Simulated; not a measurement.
Species: the uranium ion U+. Configuration: [Hg] 5f3 6p5.5 7s2 7p0.5 (fractional occupations, a model configuration).

All-electron calculation, scalar-relativistic Kohn-Sham, PBE, spin-polarised, spherical densities, finite nucleus; open shells are filled with parallel spins first (spin-orbit coupling, left out, can overturn this in heavy ions); Fermi nuclear charge, rms radius 5.8571 fm. Program: a radial shooting solver on a logarithmic mesh with Libxc functionals.

Energy parts (eV):
total: -760851.87
kinetic: 893520.91
electron-nucleus: -1923925.39
Hartree: 282378.32
exchange-correlation: -12825.72

Orbitals (lengths in bohr, moments of r in powers of bohr; <r^-3> diverges for s and p1/2; r(90%) holds 90 % of the orbital's charge):
1s up: occ. 1; eigenvalue (eV) -115929.8; <1/r> 122.5; r(90%) 0.0253
1s down: occ. 1; eigenvalue (eV) -115929.8; <1/r> 122.5; r(90%) 0.0253
2s up: occ. 1; eigenvalue (eV) -21687.24; <1/r> 28.89; r(90%) 0.0896
2s down: occ. 1; eigenvalue (eV) -21687.22; <1/r> 28.89; r(90%) 0.0896
2p up: occ. 3; eigenvalue (eV) -18033.70; <r^-3> 47490; <1/r> 24.15; r(90%) 0.0874
2p down: occ. 3; eigenvalue (eV) -18033.68; <r^-3> 47490; <1/r> 24.15; r(90%) 0.0874
3s up: occ. 1; eigenvalue (eV) -5483.736; <1/r> 10.65; r(90%) 0.217
3s down: occ. 1; eigenvalue (eV) -5483.457; <1/r> 10.66; r(90%) 0.217
3p up: occ. 3; eigenvalue (eV) -4468.785; <r^-3> 11520; <1/r> 9.319; r(90%) 0.228
3p down: occ. 3; eigenvalue (eV) -4468.494; <r^-3> 11520; <1/r> 9.320; r(90%) 0.228
3d up: occ. 5; eigenvalue (eV) -3584.690; <r^-3> 1281; <1/r> 8.647; r(90%) 0.214
3d down: occ. 5; eigenvalue (eV) -3584.463; <r^-3> 1281; <1/r> 8.647; r(90%) 0.214
4s up: occ. 1; eigenvalue (eV) -1404.875; <1/r> 4.649; r(90%) 0.458
4s down: occ. 1; eigenvalue (eV) -1404.678; <1/r> 4.649; r(90%) 0.458
4p up: occ. 3; eigenvalue (eV) -1073.081; <r^-3> 3027; <1/r> 4.093; r(90%) 0.498
4p down: occ. 3; eigenvalue (eV) -1072.913; <r^-3> 3027; <1/r> 4.092; r(90%) 0.498
4d up: occ. 5; eigenvalue (eV) -738.0333; <r^-3> 306.7; <1/r> 3.697; r(90%) 0.529
4d down: occ. 5; eigenvalue (eV) -737.8508; <r^-3> 306.6; <1/r> 3.697; r(90%) 0.529
4f up: occ. 7; eigenvalue (eV) -382.9386; <r^-3> 68.45; <1/r> 3.353; r(90%) 0.550
4f down: occ. 7; eigenvalue (eV) -382.6579; <r^-3> 68.45; <1/r> 3.353; r(90%) 0.549
5s up: occ. 1; eigenvalue (eV) -320.1737; <1/r> 2.093; r(90%) 0.942
5s down: occ. 1; eigenvalue (eV) -319.2265; <1/r> 2.096; r(90%) 0.941
5p up: occ. 3; eigenvalue (eV) -217.8107; <r^-3> 712.1; <1/r> 1.805; r(90%) 1.07
5p down: occ. 3; eigenvalue (eV) -216.5455; <r^-3> 716.2; <1/r> 1.810; r(90%) 1.07
5d up: occ. 5; eigenvalue (eV) -109.7675; <r^-3> 58.53; <1/r> 1.495; r(90%) 1.29
5d down: occ. 5; eigenvalue (eV) -108.1135; <r^-3> 59.07; <1/r> 1.500; r(90%) 1.28
6s up: occ. 1; eigenvalue (eV) -58.5756; <1/r> 0.9007; r(90%) 2.07
6s down: occ. 1; eigenvalue (eV) -56.4502; <1/r> 0.8970; r(90%) 2.08
6p up: occ. 3; eigenvalue (eV) -33.5009; <r^-3> 120.3; <1/r> 0.7251; r(90%) 2.55
6p down: occ. 2.5; eigenvalue (eV) -31.7159; <r^-3> 116.5; <1/r> 0.7164; r(90%) 2.59
5f up: occ. 3; eigenvalue (eV) -13.9321; <r^-3> 5.708; <1/r> 0.9387; r(90%) 2.26
5f down: occ. 0; eigenvalue (eV) -11.9913; <r^-3> 5.650; <1/r> 0.9304; r(90%) 2.33
7s up: occ. 1; eigenvalue (eV) -11.1672; <1/r> 0.3521; r(90%) 5.09
6d up: occ. 0; eigenvalue (eV) -10.5731; <r^-3> 5.374; <1/r> 0.4685; r(90%) 4.10
7s down: occ. 1; eigenvalue (eV) -10.5478; <1/r> 0.3470; r(90%) 5.17
6d down: occ. 0; eigenvalue (eV) -9.5961; <r^-3> 4.858; <1/r> 0.4527; r(90%) 4.24
7p up: occ. 0.5; eigenvalue (eV) -6.6332; <r^-3> 15.11; <1/r> 0.2680; r(90%) 6.65
7p down: occ. 0; eigenvalue (eV) -6.1371; <r^-3> 14.62; <1/r> 0.2636; r(90%) 6.77

The highest occupied level is 7p up at -6.633 eV. The configuration is held as typed, so some empty levels lie below it. The density falls to 0.001 e/bohr^3 at r = 5.19 bohr. The spin density at the nucleus is -6.99 e/bohr^3 (1s -0.78, 2s -0.40, 3s -5.71, 4s 6.10, 5s -26.86, 6s 13.34, 7s 7.33). The electron density at the nucleus is 6.766e+06 e/bohr^3 (large components only).

Timing: the calculation behind this took 0.32 s of wall time on one thread (processor not recorded).
